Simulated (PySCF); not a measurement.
C2H2N3 (SMILES [c]1nc[nH]n1), doublet, at a GFN2-xTB geometry. Base run: DF-CAMB3LYP/6-311++G** in PySCF.

The PySCF input:
```python
from pyscf import gto, scf, dft
import numpy

mol = gto.M(
    atom='''
C     1.151031   -0.077040   -0.133525
N     0.387395   -1.129053   -0.114685
N    -0.840805   -0.586186    0.056918
C    -0.721066    0.756893    0.128450
N     0.542278    1.094981    0.008618
H    -1.662180   -1.171012    0.111750
H    -1.539677    1.433696    0.262740
''',
    basis='6-311++g**',
    charge=0,
    spin=1,
    verbose=4,
)
print('smallest overlap eigenvalue', numpy.linalg.eigvalsh(mol.intor('int1e_ovlp'))[0])

mf = dft.UKS(mol)
mf.xc = 'camb3lyp'
mf = mf.density_fit(auxbasis='def2-universal-jkfit')
mf.kernel()
mf.analyze()
```

The base run was repeated with changes; each row names its change, and settings that it needs were set with it.

| change | ΔE vs base (µEh) | basis functions | orbitals kept | dipole (D) | SCF cycles | outcome |
|---|---|---|---|---|---|---|
| base | 0.0 | 124 | 124 | 3.98 | 15 | converged |
| remove_linear_dep_ threshold = 1e-6 | 0.0 | 124 | 124 | 3.98 | 15 | converged |
| remove_linear_dep_ threshold = 1e-4 | 0.0 | 124 | 124 | 3.98 | 15 | converged |
| remove_linear_dep_ threshold = 1e-5 | 0.0 | 124 | 124 | 3.98 | 15 | converged |
| remove_linear_dep_ threshold = 1e-2 | - | 124 | - | - | 50 | not converged |
| cart = on | -2828 | 129 | 129 | 3.98 | 15 | converged |
| remove_linear_dep_ threshold = 1e-8 | 0.0 | 124 | 124 | 3.98 | 15 | converged |
| remove_linear_dep_ threshold = 1e-3 | - | 124 | - | - | 50 | not converged |

Open shells are given as the SCF converged; they aren't shown to be the lowest states, and a large step between rows can be another state.
